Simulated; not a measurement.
System: C$_{4}$H$_{5}$GeS, charge -1, multiplicity 1. It need not be the lowest isomer of its formula. Whether it binds its extra electron was not tested at this geometry. 
Structure (B3LYP-D3(BJ)/def2-TZVP minimum search):
SMILES: [GeH3][c]1c[c-]cs1
```xyz
11

Ge    -1.6980     0.0779    -0.0661
C      0.2136     0.1822    -0.0183
C      0.9908     1.3210    -0.1508
C      2.4183     1.1620    -0.0823
C      2.6734    -0.1589     0.1092
S      1.2087    -1.2097     0.2071
H     -2.3527    -0.4687     1.2334
H     -2.2787     1.4992    -0.2821
H     -2.2731    -0.8071    -1.2073
H      0.5069     2.2846    -0.3002
H      3.6162    -0.6824     0.2125
```
Charge -1, spin multiplicity 1.

Basis-set convergence of Hartree-Fock and CCSD(T) correlation energies (hartree) with the program. Correlated levels leave the core frozen unless marked. No spin-orbit coupling. The frozen core is the preceding noble-gas configuration, with the filled d and f shells of earlier blocks. No relativistic terms.

The Hartree-Fock reference is unstable (checked in the largest basis), which strains HF and MP2. 

```json
[
 {"basis": "def2-SVPD", "functions": "185", "E(HF)": "-2626.69822", "E(corr, CCSD(T))": "-0.89057"},
 {"basis": "def2-TZVPPD", "functions": "338", "E(HF)": "-2627.26273", "E(corr, CCSD(T))": "-1.04357"},
 {"basis": "def2-QZVPPD", "functions": "591", "E(HF)": "-2627.32125", "E(corr, CCSD(T))": "-1.09752"}
]
```

Extrapolating the two largest sets (X = 3 and 4) as X^-3: E(corr) = (64·(-1.09752) - 27·(-1.04357))/37 = -1.1369 Eh, an estimate of the basis-set limit. The largest set recovers 96.5 % of it, the smallest 78.3 %.
